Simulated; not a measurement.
Results of a calculation; reference values are marked as such.
Dispersion coefficients C6 (hartree bohr^6) between ground-configuration atoms and ions, from the Casimir-Polder integral (3/pi) of alpha_A(iw) alpha_B(iw). Code: a radial shooting solver on a logarithmic mesh with Libxc functionals. Model: non-relativistic Kohn-Sham, LDA (Slater exchange, Perdew-Wang correlation), spin-unpolarised, spherical densities, point nucleus. Response by self-consistent Sternheimer equations with the Hartree and adiabatic LDA kernel. For heavy and open-shell atoms this level of theory can miss by tens of per cent.

C6       Si     Cs   Es2+     Ti    F2+
Si    376.2
Cs     1338   7121
Es2+  127.7  359.7  71.06
Ti    624.4   2503  191.9   1083
F2+   17.52  48.59  10.45  26.14  1.555

Static polarisabilities (bohr^3): Si ([Ne] 3s2 3p2) 45.30, Cs ([Xe] 6s1) 414.5, Es2+ ([Rn] 5f11) 9.008, Ti ([Ar] 3d2 4s2) 95.68, F2+ ([He] 2s2 2p3) 1.178. The combination rule 2 Ca Cb / ((alpha_b/alpha_a) Ca + (alpha_a/alpha_b) Cb) gives 16.81 for F2+-Si, against 17.52 from the integral.

Timing: 5 timed runs behind this took 0.17 to 1.1 s of wall time each (median 0.42 s), on one thread (processor not recorded).
